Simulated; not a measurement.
Sr3+, configuration [Ar] 3d9 4s2 4p5 5p1 (not the ground configuration).

Method: Dirac Kohn-Sham, AM05, spin-unpolarised, spherical densities, point nucleus; open shells fill j = l - 1/2 first; computed with a radial shooting solver on a logarithmic mesh with Libxc functionals.

Energy parts (eV):
total: -86221.243
kinetic: 88810.202
electron-nucleus: -206429.674
Hartree: 34104.130
exchange-correlation: -2705.901

Orbitals (lengths in bohr, moments of r in powers of bohr):
orbital  occ.  eigenvalue (eV)       <r^4>  small-component weight
1s1/2       2        -15968.09  0.00001107                1.90e-02
2s1/2       2        -2215.486    0.002125                3.83e-03
2p1/2       2        -2022.596    0.001437                3.83e-03
2p3/2       4        -1954.349    0.001576                3.72e-03
3s1/2       2        -387.3830      0.1168                9.86e-04
3p1/2       2        -317.3826      0.1254                9.37e-04
3p3/2       4        -306.6227      0.1357                9.09e-04
3d3/2       4        -183.9460      0.1592                8.00e-04
3d5/2       5        -182.0253      0.1634                7.92e-04
4s1/2       2         -79.1918       4.937                2.16e-04
4p1/2       2         -60.1235       7.432                1.82e-04
4p3/2       3         -58.6107       7.967                1.77e-04
4d3/2       0         -30.7536       26.47                1.07e-04
4d5/2       0         -30.5857       26.99                1.06e-04
5s1/2       0         -25.3096       139.2                5.29e-05
5p1/2       1         -20.4073       229.1                4.30e-05
5p3/2       0         -20.1239       240.5                4.22e-05

The highest occupied level is 5p1/2 at -20.407 eV. The configuration is held as typed, so some empty levels lie below it. The density falls to 0.001 e/bohr^3 at r = 4.29 bohr.

The calculation behind this took 0.18 s of wall time on one thread (processor not recorded).
